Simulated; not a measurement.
Reactions of `BB[SiH3]`.

Isolated molecules relaxed with PBE0-D4/def2-TZVP; ΔE leaves out vibrations. CCSD(T)/CBS adds triple-zeta CCSD(T) − MP2 to the extrapolated MP2 energy (def2 sets, frozen cores). This one scheme is used for every species. Functionals use def2-TZVPP. B3LYP here is the variant with VWN-RPA as its local correlation; programs differ in this. Elements past krypton have def2 core potentials. For Ge, I, Sn outer-core shells are correlated without core-valence functions, which leaves a few kJ/mol of doubt a bond. Scalar relativity is left out up to krypton. Each species was taken in one conformer, which may not be the lowest. Close contacts that the SMILES don't draw, and that count in the energies: I···B 2.47 Å in `BC(Cl)I`.

```tsv
reaction	CCSD(T)/CBS(def2) (kJ/mol)
`BB[SiH3]` + `[OH][GeH2][SnH3]` → `B[B]([SiH3])[SnH3]` + `[OH][GeH3]`	11
`BB[SiH3]` + `CSBO` → `OBS[SiH3]` + `BBC`	-111
`BB[SiH3]` + `C[O][Zn][OH]` → `[OH][Zn][O][SiH3]` + `BBC`	?
`BB[SiH3]` + `O[SiH]1C=N1` → `BBO` + `[SiH3][SiH]1C=N1`	-34
`BB[SiH3]` + `B[SiH2]C` → `B[SiH](C)B[SiH3]` + BH₃	?
`BB[SiH3]` + `ClC(Cl)I` → `BC(Cl)I` + `[SiH3]BCl`	-208
`BB[SiH3]` + `C=C[Si](F)(F)Cl` → `BBC=C` + `F[Si](F)([SiH3])Cl`	-5
`BB[SiH3]` + `CC=O` → `BBC(C)=O` + SiH₄	-9
`BB[SiH3]` + `OC[SiH2]S` → `[SiH3]OC[SiH2]S` + `BB`	?
`BB[SiH3]` + `BC1(C)CC1` → `BB[SiH2]C` + `BC1CC1`	-35
```

Fill in the missing values. (An estimate is asked.)

Computed: `BB[SiH3]` + `C[O][Zn][OH]` → `[OH][Zn][O][SiH3]` + `BBC`: -223.1 kJ/mol; `BB[SiH3]` + `B[SiH2]C` → `B[SiH](C)B[SiH3]` + BH₃: +20.6 kJ/mol; `BB[SiH3]` + `OC[SiH2]S` → `[SiH3]OC[SiH2]S` + `BB`: -90.6 kJ/mol.

Largest T1 diagnostic: 0.019, for `BBC(C)=O`.

Wall times of runs on species here (4 to 15 atoms): PBE0-D4/def2-TZVPP single point (30 runs), 0.4 to 6 s each; PBE0-D4/def2-TZVP vibrational analysis (28 runs), 3.5 s to 4.9 min each. They ran on 2 to 4 threads of various AMD EPYC, Arm Neoverse and Intel Xeon processors (where recorded). Some hosts were shared, and the program was a development build.
